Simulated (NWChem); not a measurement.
```json
[
 {"": "A", "SMILES": "N#CC1OCC=1", "formula": "C4H3NO", "geometry optimised at": "PBE0/def2-SVP"},
 {"": "B", "SMILES": "C#C/C=N/C=O", "formula": "C4H3NO", "geometry optimised at": "PBE0/def2-SVP"},
 {"": "C", "SMILES": "C/C=C\\[SiH3]", "formula": "C3H8Si", "geometry optimised at": "PBE0/def2-SVP"},
 {"": "D", "SMILES": "C1C[SiH2]C1", "formula": "C3H8Si", "geometry optimised at": "PBE0/def2-SVP"}
]
```

Task: Rank by dipole moment, lowest first, as NWChem gives it at CAM-B3LYP/def2-TZVP. Flexible species stand in one conformer each, which need not be the lowest.

Result: D (0.43 D), C (1.23 D), B (2.98 D), A (4.67 D)
